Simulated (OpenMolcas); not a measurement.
# The standard entropy of CH4FOSi (SMILES [CH2][SiH](O)F) from a frequency calculation

A doublet with charge 0, relaxed at UHF/6-31G* (Cartesian functions) (OpenMolcas 26.06):

```xyz
8

C    -1.1508    0.5036    0.2107
Si    0.3690   -0.2799   -0.4859
O     1.3327   -0.8914    0.6820
F     1.1370    0.8628   -1.2894
H    -1.5536    1.4277   -0.1700
H    -1.7322    0.0460    0.9946
H     0.1049   -1.3827   -1.4094
H     1.5853   -0.3433    1.4115
```

Harmonic wavenumbers in cm⁻¹: 107, 220, 270, 354, 379, 597, 767, 793, 861, 917, 962, 974, 1037, 1549, 2465, 3303, 3392, 4138.

Masses in u: C 12.011, Si 28.085, O 15.999, F 18.998, H 1.008. Take T = 298.15 K, p = 1 bar, R = 8.3145 J/(mol K), kT/hc = 207.22 cm⁻¹, rigid rotor and harmonic oscillator.

Problem. Compute the standard molar entropy.

Solution. 
1. Translation (Sackur–Tetrode): S = R[3/2 ln M + 5/2 ln T − 1.1517] with M = 79.125 gives 163.4 J/(mol K).
2. Rotation: principal moments 74.579, 78.635, 132.446 u Å² give A, B, C = 0.226, 0.2144, 0.1273 cm⁻¹; the symmetry number is σ = 1; q = (√π/σ)√((kT/hc)³/ABC) = 67320; S = R(ln q + 3/2) = 104.9.
3. Vibration: with u = ν̃/207.22, each mode gives R[u/(eᵘ − 1) − ln(1 − e⁻ᵘ)]; the sum is 44.2, most from 107 cm⁻¹ (13.9), 220 cm⁻¹ (8.2), 270 cm⁻¹ (6.7).
4. Spin and the two mirror images of this shape: R ln 4 = 11.5.
5. Sum: 163.4 + 104.9 + 44.2 + 11.5 = 324.0 J/(mol K).

No measured value is set beside it here. Where a soft mode is a torsion, a harmonic oscillator describes it poorly. One conformer is counted; others would raise S. Unscaled Hartree–Fock wavenumbers run high.

The OpenMolcas run behind this (8 atoms in its input) needed 4.4 min of wall time on one thread of Arm Neoverse V1. The command was `pymolcas run.input > run.log`. The host was shared with other jobs, which can slow a run.
